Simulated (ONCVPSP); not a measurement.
**What one change does to a pseudopotential (Ac (Z = 89), ONCV)**

ONCVPSP 4.0.1 input, shortened (lines: element, Z, core and valence counts, functional; n l f; lmax; l rc ep ncon nbas qcut; lloc lpopt rc5 dvloc0; l nproj debl; icmod fcfact rcfact), PBE, scalar-relativistic:

```
  Ac 89.00   12    5        4      upf
    1    0    2.00
    2    0    2.00
    2    1    6.00
    3    0    2.00
    3    1    6.00
    3    2   10.00
    4    0    2.00
    4    1    6.00
    4    2   10.00
    4    3   14.00
    5    0    2.00
    5    1    6.00
    5    2   10.00
    6    0    2.00
    6    1    6.00
    6    2    1.00
    7    0    2.00
    3
    0    2.65    0.00    3    8    5.00
    1    2.85    0.00    4    7    3.90
    2    1.40    0.00    4    9   12.50
    3    2.30    0.39    5    9    5.40
    4    5    0.95    0.00
    0    2    3.70
    1    2    2.10
    2    2    1.10
    3    2    1.20
    3    2.50    1.60
```

In the f channel the program set the typed energies aside and used 0.001, 1.201 Ha.

Change: local potential polynomial inside 1.30 bohr (lpopt 3, dvloc0 3 Ha).

Cutoffs: the cutoffs (Ha) at which the residual kinetic energy of the hardest occupied pseudo-wave falls to 1 and 0.1 mHa per electron; they do not see the model core or the augmentation charge, which bear on the density cutoff. Errors are all-electron minus pseudo energies relative to the spin-unpolarised reference configuration.

Problem. Predict the effect on cutoff, ghosts and configuration errors.

Solution. The potential gets neither clearly harder nor softer (40 Ha and 47 Ha → 40 Ha and 47 Ha); the bound ghosts move from f, p, s to s; of the 3 tests that both files solve, the error grows in 1 and shrinks in 0 by more than 15 % and 0.3 meV (median size 2.1 → 2.5 meV); the range in which the s phases agree widens (upper end 1.7 → 3.9). In the separable form a ghost depends on how the local part lies against the semilocal potential of the channel, so the choice of the local part can create or remove one.

```tsv
quantity	base	changed
cutoff, loose	40 Ha	40 Ha
cutoff, tight	47 Ha	47 Ha
bound ghosts	s, p, f	s
GHOST(+) flags under 300 eV	s at 53.5 eV	p at 72.9 eV
tests with a reliable result	3 of 4	3 of 4
error for 5d10 6s2 6p6 6d1 7s1, meV [ΔE 6.26 eV]	-2.1	-2.1
error for 5d10 6s2 6p6 6d1 7s0, meV [ΔE 17.51 eV]	-6.7	-6.2
error for 5d10 6s2 6p6 6d1 7s1 7p1, meV [ΔE 2.84 eV]	+1.5	+2.5
s: phases at 2.68 bohr within 0.05 rad from the reference energy up to (Ha; the scan ends near 5)	1.7	3.9
p: phases at 2.90 bohr within 0.05 rad from the reference energy up to (Ha; the scan ends near 5)	3.4	2.5
d: phases at 1.42 bohr within 0.05 rad from the reference energy up to (Ha; the scan ends near 5)	to the end of the scan	to the end of the scan
f: phases at 2.34 bohr within 0.05 rad from the reference energy up to (Ha; the scan ends near 5)	4.8	to the end of the scan
rms error of d²Exc/dni dnj with the model core, mHa	1.48	1.49
```

 A true bound ghost makes a file unfit for plane-wave use even where its test errors are small: the radial tests pick states by their node count and pass the ghost by.

Timing: of two timed runs behind this, the shorter took 6.8 s of wall time and the longer 6.9 s, on one thread (processor not recorded).
